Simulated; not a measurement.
Trial structure: [GaH3F]−, start shape: tetrahedral.

```xyz
5

Ga     0.0235     0.0408     0.0166
H      0.0235     0.0408     1.4855
H      1.4083     0.0408    -0.4730
H     -0.6689     1.2400    -0.4730
F     -0.7865    -1.3623    -0.5562
```
Charge -1, spin multiplicity 1.

Method: PBE-D3(BJ)/def2-TZVPD, restricted.

After 6 energy evaluations the energy has fallen by 80.0 kJ/mol and the intended bonds are there, in a shape that is tetrahedral. The end point (C3v): minimum.

Final distances Ga1–H2 1.625 Å, Ga1–H3 1.625 Å, Ga1–H4 1.625 Å, Ga1–F5 1.880 Å; angles at Ga1 106, 106, 106, 113, 113, 113°.

Bonds are judged by distance (1.2 times the sum of covalent radii, 1.32 for bridging hydrogen, 1.5 where pieces are held stiffly; atoms across a flat four-ring of two O, N, S or halogen bridges, and doubly bridged s-block atoms, are not joined).

The first relaxation and Hessian took around 40 core-seconds (rough).
